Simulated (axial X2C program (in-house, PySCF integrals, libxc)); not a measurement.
## A run on GaBh⁺ without results

A two-component calculation with an axial X2C code built on PySCF integrals.

Input and command:
```json
{"zs": [107, 31], "q": 1, "bas": ["dyall-cv3z", "dyall-cv3z"], "r0": 2.65, "eom": "ip", "rq": 0, "thr": -2.0, "nmax": 95, "grid": [1, 0.96, 1.045, 0.92, 1.09, 1.15]}
```
```bash
python soeom.py task.json out
```

Keys: zs atomic numbers; q charge; bas basis sets; r0 starting distance in Å; eom kind of EOM run; rq charge at which the geometry is sought; thr threshold in hartree for freezing inner shells (an s shell follows its p shell); nmax most natural virtual spinors; grid distances as factors.

Outcome:

The program refused: none of the low determinants of the reference species is a closed shell, which the EOM method needs.
